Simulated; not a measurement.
Species: Og. Configuration: [Rn] 5f14 6d8 7s2 7p6 7d2 (a chosen configuration; the ground configuration is not known). All-electron calculation, Dirac Kohn-Sham, XLYP, spin-unpolarised, spherical densities, finite nucleus; open shells fill j = l - 1/2 first; Fermi nuclear charge, rms radius 6.14 fm (estimated from 0.836 A^(1/3) + 0.57 fm). Program: a radial shooting solver on a logarithmic mesh with Libxc functionals.

Spin-orbit splittings of the eigenvalues, e(l+1/2) - e(l-1/2), with zeta = 2 splitting/(2l+1) and mean radii in bohr:

shell  occ.  splitting (eV)  zeta (eV)  <r> j=l-1/2  <r> j=l+1/2
2p        6           14780       9853      0.02737      0.04195
3p        6            3607       2405      0.08866       0.1146
3d       10           569.8      227.9      0.09739       0.1042
4p        6            1046      697.5       0.2024       0.2492
4d       10           157.9      63.14       0.2400       0.2518
4f       14           47.24      13.50       0.2306       0.2361
5p        6           311.6      207.8       0.4111       0.4997
5d       10           42.17      16.87       0.5219       0.5466
5f       14           9.819      2.805       0.6053       0.6192
6p        6           75.44      50.29       0.8423        1.046
6d        8           7.436      2.974        1.230        1.302
7p        6           12.03      8.019        1.939        2.578
7d        2          0.2981     0.1192        5.005        5.741

The calculation behind this needed 0.18 s of wall time on one thread (processor not recorded).
